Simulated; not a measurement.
Consider the redistribution: `[CH3][Ga]([F])[F]` + `C[BH][ZnH]` → `C[BH][Ga]([CH3])[F]` + `[F][ZnH]`.

Computed with an electronic-structure code on PBE0-D4/def2-TZVP structures; ΔE is electronic, products minus reactants. CCSD(T)/CBS adds triple-zeta CCSD(T) − MP2 to the extrapolated MP2 energy (def2 sets, frozen cores). Functionals use def2-TZVPP. For Ga outer-core shells are correlated without core-valence functions, which leaves a few kJ/mol of doubt a bond. Scalar relativity is left out up to krypton. Each species was taken in one conformer, which may not be the lowest.

```json
{"level": "r2SCAN", "ΔE (eV)": "-0.11"}
{"level": "MP2/CBS(def2)", "ΔE (eV)": "-0.16"}
```

What does CCSD(T)/CBS give? (An estimate is asked.)

The program gave: -0.18 eV. The listed levels differ from it by 0.07, 0.02 eV.

Largest T1 diagnostic among the species: 0.018.

Wall-clock times of runs on species here: CCSD(T)/def2-TZVPP single point (2 runs), 85 s to 6.2 min each. They ran on 4 threads of Arm Neoverse V1 (where recorded). Some shared hosts; development build.
